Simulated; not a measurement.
Calculated with an electronic-structure code (gas phase, PBE0-D4/def2-TZVP geometries, no zero-point term in ΔE). CCSD(T)/CBS is the MP2 limit (def2-TZVPP, def2-QZVPP) plus CCSD(T) − MP2 in def2-TZVPP, frozen cores. This one scheme is used for every species. DFT in def2-TZVPP. One conformer a species, not always the lowest.

Reaction (substitution at a C–F bond): `BC(F)[SiH3]` + `[SiH3]S` → `BC([SiH3])S[SiH3]` + H–F

`BC(F)[SiH3]`:

```xyz
10

B    -0.937   -0.188   -1.123
C     0.197    0.651   -0.559
F    -0.080    1.978   -0.251
Si    0.532   -0.313    1.092
H    -0.672   -1.304   -1.468
H    -2.065    0.199   -1.116
H     1.156    0.599   -1.087
H     1.184    0.647    2.013
H     1.420   -1.465    0.802
H    -0.733   -0.803    1.698
```

`[SiH3]S`:

```xyz
6

Si    0.218   -0.450    0.170
S    -1.254    0.795   -0.753
H     1.524   -0.365   -0.532
H    -0.326   -1.824    0.062
H     0.418   -0.094    1.598
H    -0.579    1.938   -0.545
```

`BC([SiH3])S[SiH3]`:

```xyz
14

B    -1.345    1.520   -0.969
C    -0.598    0.477   -0.136
Si    1.188    1.171   -0.193
S    -0.551   -1.198   -0.857
Si    0.022   -2.373    0.824
H    -1.640    2.561   -0.456
H    -1.549    1.349   -2.135
H    -0.882    0.471    0.921
H     1.279    2.456    0.551
H     1.587    1.385   -1.606
H     2.082    0.172    0.438
H    -0.902   -2.106    1.960
H     1.409   -2.105    1.285
H    -0.100   -3.780    0.373
```

H–F:

```xyz
2

F     0.199    0.122    0.396
H    -0.199   -0.122   -0.396
```

```json
{"level": "r2SCAN-D4", "ΔE (eV)": "-0.48"}
{"level": "CCSD(T)/def2-TZVPP", "ΔE (eV)": "-0.61"}
```

**Question.** What does CCSD(T)/CBS give? (Estimate.)

**Answer.** The program gave: -0.68 eV. The listed levels differ from it by 0.20, 0.07 eV.

Largest T1 diagnostic among the species: 0.013.

The D4 term adds −0.21 eV with B3LYP and −0.11 eV with PBE0; it sums over pairs of atoms, weighted by their polarisabilities, and B3LYP, whose exchange is more repulsive, gets the larger term. From PBE to PBE0 (25 % exact exchange), in def2-TZVPP and without D4, ΔE moves by −0.06 eV.

B3LYP here is the variant with VWN-RPA as its local correlation; programs differ in this.

CCSD(T)/CBS has its own doubt, a few kJ/mol and more with outer-core shells, so smaller differences from it don't rank the levels.

Wall times of runs on species here (2 to 14 atoms): CCSD(T)/def2-QZVPP single point, 0.75 s on 2 threads; PBE0-D4/def2-TZVPP single point (4 runs), 0.15 to 6.5 s each on 2 to 4 threads; r2SCAN-D4/def2-TZVPP single point (4 runs), 0.5 to 9 s each on 2 to 4 threads; PBE0-D4/def2-TZVP vibrational analysis (3 runs), 1.2 s to 2.2 min each on 2 threads; PBE0-D4/def2-TZVP relaxation (4 runs), 0.76 to 84 s each on 2 to 4 threads; CCSD(T)/def2-TZVPP single point (4 runs), 0.25 s to 17 min each on 2 to 4 threads. The processor was Arm Neoverse V1 (where recorded). Some hosts were shared, so the times are rough. The program was a development build.
